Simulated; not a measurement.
## Two structures, one formula

Two relaxed structures of CH3NSSi, singlet (PBE0-D4/def2-TZVP; forces vanish, vibrations not checked).

A:

| atom | x (Å) | y (Å) | z (Å) |
| --- | --- | --- | --- |
| S1 | -1.3983 | 0.2536 | -1.8672 |
| C2 | -0.2855 | 0.6340 | -0.5582 |
| N3 | 0.1431 | -0.2313 | 0.2288 |
| Si4 | 0.8880 | -1.4805 | 1.0481 |
| H5 | -1.4856 | 1.5062 | -2.3416 |
| H6 | -0.1468 | -1.4940 | 2.1738 |
| H7 | -0.0090 | 1.6888 | -0.4807 |

B:

```tsv
atom	x (Å)	y (Å)	z (Å)
S1	-1.2268	0.2010	-2.4796
C2	-0.4727	-0.0964	-1.1377
N3	0.0983	-0.3217	-0.1215
Si4	0.9219	-0.6467	1.3440
H5	1.5122	-2.0027	1.2615
H6	-0.0524	-0.5745	2.4575
H7	1.9851	0.3693	1.5217
```

Program: an electronic-structure code. Basis: def2-TZVPP. Cores are frozen in the correlated methods. B3LYP uses VWN-RPA correlation.

Which structure is lower at CCSD(T), and by how much? (To be estimated.)

Computed: B, by 175.3 kJ/mol (electronic energy, against the other). By their contacts, A is CH₃NSSi ([SiH][N][CH][SH]) and B is CH₃NSSi ([SiH3][N][C][S]).

All methods give the same order:

```tsv
method	E(B) − E(A) (kJ/mol)
PBE-D4	-154.7
r2SCAN-D4	-182.0
PBE0-D4	-166.1
B3LYP-D4	-170.1
wB97M-V	-165.3
HF	-203.2
MP2	-202.2
CCSD	-173.4
CCSD(T)	-175.3
```

No T1 diagnostic of these runs exceeds 0.019.

Labels in which every atom is bracketed show which atoms are joined, not bond orders.

For scale, one of the runs: CCSD(T)/def2-TZVPP, 188 basis functions, launched by `dft run in.yaml --threads 2 --pin off --events-out ev --progress --plain --max-ram 4352MiB`. Time: 15 s of wall clock on 2 CPU threads of an AMD EPYC 9B45; the host was shared. Peak host memory: 1.9 GiB.
